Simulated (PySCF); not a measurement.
## ¹⁷O chemical shifts

- GIAO PBE0/pcSseg-1 shieldings
- GFN2-xTB structure
- code: PySCF 2.14
- single conformer, no relativistic terms, gas phase, averaged over atoms made equivalent by symmetry, fast rotation or ring inversion

Shieldings were converted by a linear fit to measured shifts: ¹⁷O: δ = 266.70 − 0.911σ (rms 10.7 ppm, 155 shifts, 12.2 ppm with the 3 outliers that the fit left out vs liquid water, solution or neat liquid). A few per cent of atoms miss by over 2 rms, more outside the fitted compound classes.

Problem. Give the ¹⁷O shifts of `C[Si@@H](C=O)CCl`, `Cl[C@H]1CCO[SiH2]1`.

Solution. 
| compound | environment | δ (ppm) |
| --- | --- | --- |
| C[Si@@H](C=O)CCl | carbonyl oxygen | 817.7 |
| Cl[C@H]1CCO[SiH2]1 | oxygen bonded to C, Si, in a 5-membered ring | -17.7 |

Problem. Match the shifts 823.9, 722.4, 68.1, -3.9 ppm to `C#C[Si@H](O)SC[SiH2]C`, `CC(=O)[Si@@H](C)Cl`, `O=C[SiH2][C@@H](C[SiH3])[SiH2]P`, `C=C(Cl)OC[SiH3]`.

Solution. 823.9: O=C[SiH2][C@@H](C[SiH3])[SiH2]P (carbonyl oxygen); 722.4: CC(=O)[Si@@H](C)Cl (carbonyl oxygen); 68.1: C=C(Cl)OC[SiH3] (ether oxygen); -3.9: C#C[Si@H](O)SC[SiH2]C (oxygen bonded to Si, H).

Timing: 6 timed runs behind this (PBE0/pcSseg-1 NMR shielding; inputs of 13 to 21 atoms) needed 32 s to 3 min of wall time each (median 40 s), on one thread of various Arm Neoverse and Intel Xeon processors. The hosts were shared with other jobs.
